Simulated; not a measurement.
Ideal-gas functions of `B[N]1[CH2][AlH]1` at 600 K and 1 bar, from a frequency run at PBE0-D4/def2-TZVP.

Molar mass 68.85 g/mol, point group Cs (symmetry number 1), electronic degeneracy 1, moments of inertia 36.154, 102.881, 135.783 u Å². Harmonic wavenumbers (cm⁻¹, unscaled): 100, 275, 406, 461, 491, 620, 652, 668, 843, 970, 1007, 1079, 1096, 1205, 1444, 1449, 1988, 2530, 2604, 3080, 3147.

Use S(trans) = R[1.5 ln M + 2.5 ln T − 1.1517]; rotational temperatures θ = 24.2544 K / I; S(rot) = R[ln(√π/σ · √(T³/θAθBθC)) + 1.5]; for each mode x = 1.438777 ν̃/T, S = R[x/(eˣ − 1) − ln(1 − e⁻ˣ)] and H = RT x/(eˣ − 1); 1 cm⁻¹ = 0.0119627 kJ/mol; R = 8.31446 J/(mol·K).

Problem. By hand: the entropy, in J/(mol·K).

Solution. Translation 176.2. Rotation: θ = 0.6709, 0.2358, 0.1786 K, giving 111.8. Vibration, mode by mode: 20.21, 11.93, 8.86, 7.89, 7.42, 5.74, 5.40, 5.23, 3.75, 2.95, 2.75, 2.40, 2.32, 1.89, 1.20, 1.18, 0.41, 0.14, 0.12, 0.04, 0.04, in all 91.9. Electronic 0.0. Sum 379.9 J/(mol·K).

Problem. By hand: H − E and G − E in kJ/mol, counted from the electronic energy.

Solution. Zero-point energy ½ × 26115 × 0.0119627 = 156.2; thermal vibration 30.9; translation, rotation and pV give 4 RT = 20.0. H − E = 207.1 kJ/mol, and G − E = 207.1 − 600 × 379.9/1000 = -20.8 kJ/mol.

Vibration gives 24 % of the entropy, 20.2 J/(mol·K) of it from the mode under 150 cm⁻¹: soft modes count most, and the harmonic formula is weakest for them.

Wall times of runs on this molecule (9 atoms): PBE0-D4/def2-TZVP relaxation, 23 s; PBE0-D4/def2-TZVP vibrational analysis, 92 s. They ran on 2 threads of Arm Neoverse V2. The hosts were shared, and the program was a development build.
